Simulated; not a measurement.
A set of 12 reactions (hydrolysis), with CCSD(T)/CBS values in kJ/mol:

| reaction | ΔE |
| --- | --- |
| `C[CH](O)[GaH2]` + H₂O → `CC(O)O` + `[GaH3]` | 14.4 |
| `[CH3][Y]([CH3])[Cl]` + H₂O → `[CH3][Y]([CH3])[OH]` + HCl | 61.2 |
| `OCO[SiH2]F` + H₂O → `OCO[SiH2]O` + H–F | 38.4 |
| `OC[SiH](S)Cl` + H₂O → `OC[SiH](O)S` + HCl | 3.5 |
| `C#C[SiH2]S[SiH3]` + H₂O → `O[SiH2]S[SiH3]` + `C#C` | -57.6 |
| `C#[C][Hf]([F])([F])[F]` + H₂O → `C#[C][Hf]([OH])([F])[F]` + H–F | 39.1 |
| `N[SiH2]C[SiH](N)F` + H₂O → `N[SiH](O)F` + `C[SiH2]N` | -89.9 |
| `C[O][Al]([F])[SH]` + H₂O → `C[O][Al]([OH])[F]` + H₂S | -18.8 |
| `CN[SiH2]NC` + H₂O → `CN[SiH2]O` + CH₃NH₂ | -40.7 |
| `[SH][In]([SH])[Br]` + H₂O → `[OH][In]([SH])[SH]` + HBr | 110.6 |
| `C[SiH](S)O[SiH3]` + H₂O → `C[SiH](O)O[SiH3]` + H₂S | -40.9 |
| `OC(=S)[O][GeH3]` + H₂O → `OC(O)=S` + `[OH][GeH3]` | 17.8 |

Calculated with an electronic-structure code (gas phase, PBE0-D4/def2-TZVP geometries, no zero-point term in ΔE). CCSD(T)/CBS is the MP2 limit (def2-TZVPP, def2-QZVPP) plus CCSD(T) − MP2 in def2-TZVPP, frozen cores. Small cases extrapolate CCSD(T) itself. DFT in def2-TZVPP. B3LYP here is the variant with VWN-RPA as its local correlation; programs differ in this. Elements past krypton have def2 core potentials. For Br, Ga, Ge, Hf, In, Y outer-core shells are correlated without core-valence functions, which leaves a few kJ/mol of doubt a bond. Scalar relativity is left out up to krypton. One conformer a species, not always the lowest. Close contacts that the SMILES don't draw, and that count in the energies: Ga···O 2.32 Å in `C[CH](O)[GaH2]`.

**Question.** Give the mean, mean absolute and largest difference (level minus CCSD(T)/CBS, kJ/mol) for: PBE-D4, r2SCAN-D4, PBE0-D4, B3LYP-D4, ωB97M-V, PBE, r2SCAN, PBE0, HF/def2-TZVPP, MP2/def2-TZVPP, SCS-MP2/def2-TZVPP, MP2/def2-QZVPP, HF/CBS(def2), MP2/CBS(def2). (An estimate is asked.)

**Answer.** The calculation gave: 
| level | mean | mean absolute | largest |
| --- | --- | --- | --- |
| PBE-D4 | 1.3 | 5.7 | 10.2 |
| r2SCAN-D4 | -2.3 | 4.0 | -11.0 |
| PBE0-D4 | 1.4 | 5.0 | -13.5 |
| B3LYP-D4 | -2.9 | 4.0 | -13.4 |
| ωB97M-V | -3.5 | 4.2 | -16.0 |
| PBE | -1.6 | 5.2 | -11.4 |
| r2SCAN | -3.2 | 5.0 | -12.0 |
| PBE0 | -1.3 | 4.3 | -17.2 |
| HF/def2-TZVPP | -10.0 | 16.9 | -48.5 |
| MP2/def2-TZVPP | -1.6 | 1.8 | -4.9 |
| SCS-MP2/def2-TZVPP | -4.6 | 4.6 | -9.4 |
| MP2/def2-QZVPP | 0.4 | 1.7 | 3.4 |
| HF/CBS(def2) | -10.2 | 17.4 | -48.8 |
| MP2/CBS(def2) | 2.0 | 2.8 | 7.2 |

The largest T1 diagnostic in the set is 0.016, for `C#[C][Hf]([F])([F])[F]` (customary mark 0.02).

CCSD(T)/CBS is a level of theory with its own doubt, and the functionals carry their triple-zeta basis error, so these figures describe this set and don't rank the functionals.

Wall times of runs on species here (2 to 15 atoms): PBE-D4/def2-TZVPP single point (34 runs), 0.2 to 4.4 s each on 2 to 4 threads, plus one NVIDIA H100 GPU for 2 of the runs; r2SCAN-D4/def2-TZVPP single point (34 runs), 0.45 to 9 s each on 2 to 4 threads, plus one NVIDIA H100 GPU for 2 of the runs; MP2/def2-QZVPP single point (23 runs), 4.3 to 42 s each on 2 to 4 threads, plus one NVIDIA H100 GPU for 3 of the runs; PBE0-D4/def2-TZVP vibrational analysis (22 runs), 0.8 s to 4 min each on 2 to 4 threads, plus one NVIDIA H100 GPU for one of the runs. They ran on various AMD EPYC, Arm Neoverse and Intel Xeon processors (where recorded). Some hosts and some GPUs were shared with other jobs. The program was a development build.
